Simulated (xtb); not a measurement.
xtb was given this input, a single point on neutral trisilylphosphine at the planar geometry of its cation, not relaxed for the neutral molecule:
```
$ xtb mol.xyz --gfn 1 --chrg 0 --uhf 0 --json

# file mol.xyz
13

Si    -0.76269209     1.81264430    -1.17752802
P      0.00471359    -0.00497380    -0.01293666
Si     2.25368306    -0.34757417     0.26066513
Si    -1.49382621    -1.46128209     0.92595130
H      0.46636718     2.48448747    -1.58733297
H     -1.56421063     2.52973589    -0.18929405
H     -1.53400354     1.21340005    -2.26357662
H      2.84356753     0.48195750    -0.78533161
H      2.39598724    -1.78812083     0.06958047
H      2.50046027     0.11265064     1.62515535
H     -0.71985620    -2.69107204     1.06320692
H     -2.57454756    -1.50552230    -0.05453140
H     -1.84477451    -0.81594199     2.18893598
```

**Question.** Give the dipole moment at the level GFN1-xTB (xtb).

**Answer.** 0.01 D

**Question.** What is the computed total energy (GFN1-xTB)?

**Answer.** -13.0727 Eh

**Question.** Predict the partial charges in atom order from GFN1-xTB.

**Answer.** Si1 0.25, P2 -0.15, Si3 0.25, Si4 0.25, H5 -0.06, H6 -0.07, H7 -0.07, H8 -0.06, H9 -0.06, H10 -0.07, H11 -0.06, H12 -0.06, H13 -0.07

**Question.** Predict the HOMO-LUMO gap from GFN1-xTB.

**Answer.** 3.59 eV
